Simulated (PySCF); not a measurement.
Two-photon absorption: SMILES c1c(CN)cccc1, C7H9N

Geometry:
```json
{"atom": "N1", "x (Å)": "2.753", "y (Å)": "-0.138", "z (Å)": "0.462"}
{"atom": "C2", "x (Å)": "1.843", "y (Å)": "0.894", "z (Å)": "-0.008"}
{"atom": "C3", "x (Å)": "0.394", "y (Å)": "0.476", "z (Å)": "-0.104"}
{"atom": "C4", "x (Å)": "-0.108", "y (Å)": "-0.113", "z (Å)": "-1.270"}
{"atom": "C5", "x (Å)": "-1.423", "y (Å)": "-0.569", "z (Å)": "-1.336"}
{"atom": "C6", "x (Å)": "-2.262", "y (Å)": "-0.441", "z (Å)": "-0.229"}
{"atom": "C7", "x (Å)": "-1.778", "y (Å)": "0.147", "z (Å)": "0.939"}
{"atom": "C8", "x (Å)": "-0.462", "y (Å)": "0.601", "z (Å)": "0.997"}
{"atom": "H9", "x (Å)": "2.692", "y (Å)": "-0.951", "z (Å)": "-0.150"}
{"atom": "H10", "x (Å)": "2.451", "y (Å)": "-0.467", "z (Å)": "1.378"}
{"atom": "H11", "x (Å)": "2.191", "y (Å)": "1.237", "z (Å)": "-0.997"}
{"atom": "H12", "x (Å)": "1.929", "y (Å)": "1.763", "z (Å)": "0.665"}
{"atom": "H13", "x (Å)": "0.544", "y (Å)": "-0.210", "z (Å)": "-2.145"}
{"atom": "H14", "x (Å)": "-1.797", "y (Å)": "-1.022", "z (Å)": "-2.257"}
{"atom": "H15", "x (Å)": "-3.294", "y (Å)": "-0.795", "z (Å)": "-0.279"}
{"atom": "H16", "x (Å)": "-2.432", "y (Å)": "0.259", "z (Å)": "1.807"}
{"atom": "H17", "x (Å)": "-0.089", "y (Å)": "1.069", "z (Å)": "1.914"}
```

Computed, not measured: TDDFT CAM-B3LYP/aug-cc-pVDZ excited states, vertical, gas phase (PySCF 2.14.0). Geometry: PBE0-D3(BJ)/def2-SVP.

How strongly do the lowest singlets absorb one photon, and two photons of half the energy?

δ for parallel linear polarisation; σ at the peak of a Lorentzian of half width 0.1 eV, single beam; Ω is circular over linear.
```tsv
state	E (eV)	f	photon λ (nm)	δ (au)	σ (GM)	Ω	main
S1	5.35	0.001	464	1.88	0.02	1.50	HOMO→LUMO+3 0.49, HOMO−1→LUMO+4 0.17
S2	5.79	0.108	428	25.3	0.31	1.47	HOMO→LUMO 0.46, HOMO→LUMO+1 0.26
S3	5.96	0.007	416	104	1.35	0.95	HOMO→LUMO+4 0.46, HOMO−1→LUMO+3 0.23
S4	6.33	0.026	392	88.6	1.30	1.22	HOMO→LUMO 0.29, HOMO−2→LUMO 0.25
S5	6.46	0.051	384	11.5	0.18	1.50	HOMO→LUMO+3 0.31, HOMO−2→LUMO+3 0.24
S6	6.47	0.032	383	148	2.27	0.51	HOMO→LUMO+4 0.25, HOMO−2→LUMO+4 0.22
```

Among these, the strongest one-photon state is S2, the strongest two-photon state S6, with a dipole change of 4.9 D (relaxed, norm of the difference vector).

Run time: the PySCF run behind this (17 atoms in its input) needed 49 s of wall time on one thread of AMD EPYC 9R14. The host was shared with other jobs.
